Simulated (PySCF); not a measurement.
Geometry:
```csv
atom,x (Å),y (Å),z (Å)
In1,-0.292,0.004,-1.139
O2,-0.061,-0.011,1.280
C3,0.394,1.170,1.894
C4,0.442,-1.186,1.865
H5,-0.066,2.016,1.366
H6,1.493,1.257,1.831
H7,0.091,1.197,2.955
H8,1.545,-1.223,1.806
H9,0.135,-1.255,2.923
H10,0.022,-2.037,1.312
C11,1.869,-0.028,-1.455
H12,2.107,0.007,-2.530
H13,2.321,-0.945,-1.046
H14,2.354,0.841,-0.983
C15,-1.366,1.903,-1.212
H16,-1.894,2.004,-2.174
H17,-0.696,2.769,-1.107
H18,-2.126,1.944,-0.416
C19,-1.416,-1.864,-1.223
H20,-2.174,-1.890,-0.424
H21,-0.766,-2.747,-1.122
H22,-1.949,-1.949,-2.183
```

scalar relativity only through the core potential, fast rotation and ring inversion assumed for equivalent nuclei, one conformer, in vacuum. Coordinates at the PBE0-D3(BJ)/def2-SVP level; NMR shieldings at KT2/pcSseg-1 (def2-TZVP on In)/GIAO; PySCF 2.14.

Chemical shifts δ = σref − σ; 13C and 1H against TMS; H2O for 17O, all at this level.

```
                              atoms  nucleus  count  δ (ppm)
                              C3/C4      13C      2        ?
                        C11/C15/C19      13C      3     -7.6
                                 O2      17O      1        ?
H12/H13/H14/H16/H17/H18/H20/H21/H22       1H      9    -0.20
                 H5/H6/H7/H8/H9/H10       1H      6     3.31
```

**Question.** Estimate the values marked ?.

**Answer.** 
- C3/C4: 61.5 ppm, carbon bonded to O, 3 H
- O2: 15.5 ppm, oxygen bonded to 2 C, In

In is described by an effective core potential, so it has no shielding of its own here; spin–orbit effects on the atoms bonded to it, which can be large, are absent, and the values of these neighbours are rough. Shifts are as computed, not scaled to solution data. Of 1309 compounds with measured shifts, 239 miss one by over three times the rms of a fit or turn the order of signals round; such compounds aren't used in these exercises. Experimental scales use liquid or dissolved standards, which lie at an offset from isolated H2O (liquid H2O: subtract about 36 ppm).

Run time: the KT2/pcSseg-1 In:def2-TZVP NMR shielding run behind this (22 atoms in its input) needed 4.2 min of wall time on one thread of Intel Xeon at 2.5 GHz, with a peak memory of 1.3 GiB. The host was shared with other jobs, which can slow a run.
